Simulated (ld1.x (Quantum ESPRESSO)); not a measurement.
## strontium: TM pseudisation with Wu–Cohen, fully relativistic reference atom.

- Element: strontium
- Generator: ld1.x (Quantum ESPRESSO) 7.5
- Type: norm-conserving Troullier–Martins (Kleinman–Bylander form)
- Functional: Wu–Cohen
- Relativity: fully relativistic
- Frozen core: [Kr]
- Valence charge: 2
- Reference configuration: 4d0 5s1.5 5p0 (charge +0.5)
- Partial waves: 5s (bound): rc 3.30 bohr; 4d (bound, empty): rc 3.70 bohr; 5p (bound, empty): rc 4.20 bohr
- Local potential: the p channel
- Core correction: none

Open shells are filled in proportion to 2j + 1 (rel_dist='average').

Question: Does the generator finish with these settings?

Answer: Yes, a potential is produced.

Question: Estimate the cutoffs (Ry, on a coarse ladder) from which the occupation-weighted sum of valence levels, in a spherical-Bessel basis at the reference potential, stays within 10 and 1 mRy of its value at 400 Ry.

Answer: 6 Ry and 8 Ry. The cutoffs count occupied waves only; the empty 4d level needs 12 Ry at the loose tolerance.

Question: What does a ghost test show?

Answer: No extra level below or beside the all-electron valence levels (s, d3/2, d5/2, p1/2, p3/2, f tested). The logarithmic derivative shows an extra or strongly shifted pseudo pole above the reference energy (s near 1.22 Ry).

Question: Tests: 4d0 5s2 5p0; 4d0 5s1 5p0; 4d0 5s1 5p1; 4d0 5s0 5p2; 4d0 5s0 5p1; 4d1 5s1 5p0; 4d1 5s0 5p0. Which has the largest error in its energy relative to the reference configuration, and how large is it?

Answer: 4d1 5s0 5p0, with +316 meV (all-electron minus pseudo) on +5.23 eV.

Time and hardware: the calculation behind this took 2.2 s of wall time on one thread (processor not recorded).
